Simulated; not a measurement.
The gradient vanishes at this geometry of GeH6Si2.

```xyz
9

Si     0.4300    -0.1625     0.7457
Si     2.1564     0.0086    -0.5083
Ge    -1.8205     0.0757     0.0008
H      0.6383    -0.4495     2.1819
H      3.5388    -0.1447    -0.0149
H      2.0499     0.2930    -1.9521
H     -2.1705    -0.9743    -1.0685
H     -2.0684     1.4734    -0.5940
H     -2.7539    -0.1197     1.2095
```
Charge 0, spin multiplicity 1.

Problem. Minimum or saddle, according to B3LYP (VWN5)/def2-TZVP, restricted?

Solution. Saddle of order 2, 155i, 69i cm⁻¹. Modes (cm⁻¹): 155i, 69i, 99, 319, 346, 429, 499, 524, 541, 596, 711, 810, 876, 885, 926, 2124, 2128, 2132, 2236, 2249, 2275. The lowest imaginary mode moves mainly H4, H6. Stepping along it and relaxing lowers the energy by 4.39 kJ/mol: the bonds are kept (that point against this one: another conformation, H–Ge–Si–Si torsions 22/99/141° against 60/180°), and the point group is then C1 (minimum). Another start of this set ends 56.4 kJ/mol lower than the final point ([SiH3][Ge][SiH3]; C2).
